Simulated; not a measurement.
Isomers of C3H8Ge, relaxed with PBE0-D4/def2-TZVP; electronic energies, one conformer each and not always the lowest. Functionals use def2-TZVPP; CBS adds triple-zeta CCSD(T) − MP2 to the MP2 limit of def2-TZVPP and def2-QZVPP.

Outer-core shells of Ge are correlated without core-valence functions. Scalar relativity is left out up to krypton. Spin–orbit coupling is left out.

Q: Order them by energy at frozen-core CCSD(T)/CBS, lowest first. (Estimate.)
A. `C[CH]1[CH2][GeH2]1`
B. `C=[C](C)[GeH3]`
C. `C[CH](C)[GeH]`
D. `C1[CH2][GeH2][CH2]1`
E. `[CH3][GeH]1[CH2][CH2]1`

A: D (0.0 kJ/mol), B (11.8 kJ/mol), E (28.0 kJ/mol), C (46.3 kJ/mol), A (53.7 kJ/mol).

Q: How do B3LYP, HF/CBS(def2), B3LYP-D4, PBE0-D4 place them (kJ/mol, against `C1[CH2][GeH2][CH2]1`)? (An estimate is asked.)

A: the program gave:
```
                  isomer  B3LYP  HF/CBS(def2)  B3LYP-D4  PBE0-D4
        `C=[C](C)[GeH3]`   -3.9         -15.8      -3.2     21.1
`[CH3][GeH]1[CH2][CH2]1`   26.1          39.8      29.4     31.8
         `C[CH](C)[GeH]`   28.7          30.0      26.2     50.7
    `C[CH]1[CH2][GeH2]1`   53.0          66.6      54.4     57.1
```

B3LYP here is the variant with VWN-RPA as its local correlation; programs differ in this.

Wall-clock times of runs on species here (12 atoms): PBE0-D4/def2-TZVPP single point (5 runs), 2.5 to 3.6 s each; CCSD(T)/def2-TZVPP single point (5 runs), 2 to 3.8 min each. They ran on 4 threads of various AMD EPYC and Arm Neoverse processors. The hosts were shared with other jobs. The program was a development build.
